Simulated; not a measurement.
Candidate structures and what became of them. [GeH5O4]+, drawn as [OH][Ge]([OH])([OH])[OH2+]. Multiplicity 1 throughout.

Start A:

```xyz
10

O      0.2971    -0.3070     1.7961
Ge     0.5137    -0.1421     0.1520
O      0.5984    -1.5079    -0.8038
O      1.2411     1.2647    -0.3801
O     -1.4950     0.3413    -0.3575
H      0.0915    -1.1597     2.1926
H      1.0582    -1.5042    -1.6478
H      1.5914     1.9016     0.2507
H     -1.9413     1.1545    -0.0826
H     -1.9550    -0.0413    -1.1197
```
Charge +1, spin multiplicity 1.

Level of theory: PBE/def2-TZVP, restricted.

```tsv
	start	first stationary point	final structure	point group; torsions O1-Ge2-O5-H9, O5-Ge2-O3-H7 (°)	ΔE (kcal/mol)
A	reference geometry (rough xTB geometry)	minimum	same bonds	C1; 85, 133	0.0
B	torsions set: O1-Ge2-O5-H9 = 120 deg, O5-Ge2-O3-H7 = 120 deg	minimum	same bonds	C1; 86, 132	0.0
C	torsions set: O1-Ge2-O5-H9 = -60 deg, O5-Ge2-O3-H7 = 0 deg	minimum	same bonds	C1; -32, 91	0.0
D	torsions set: O1-Ge2-O5-H9 = 90 deg, O5-Ge2-O3-H7 = 180 deg	minimum	same bonds	C1; 87, 132	0.0
E	flat 2D drawing taken as the geometry	minimum of the loosely bound pieces	complex of GeH3O3 + H2O (closest contact O···H 1.5 Å, total charge +1), O.[OH][Ge]([OH])=[OH+]	Cs	15.7
F	torsions set: O1-Ge2-O5-H9 = 90 deg, O5-Ge2-O3-H7 = -60 deg	minimum	same bonds	C1; 85, 133	0.0
G	torsions set: O1-Ge2-O5-H9 = 60 deg, O5-Ge2-O3-H7 = 90 deg	minimum	same bonds	C1; 87, 132	0.0
```

ΔE is the electronic energy of the final structure above the lowest one found. Bonds are judged by distance (1.2 times the sum of covalent radii, 1.32 for bridging hydrogen, 1.5 where pieces are held stiffly; atoms across a flat four-ring of two O, N, S or halogen bridges, and doubly bridged s-block atoms, are not joined). An optimiser finds the nearest stationary point, so a lower structure may exist.
E: The run left the plane of its flat start without a push: numerical noise or an electronic solution of lower symmetry broke it.
E: Which piece holds the charge is not read from the run.
E: Distances between the pieces and their soft modes are only loosely converged.
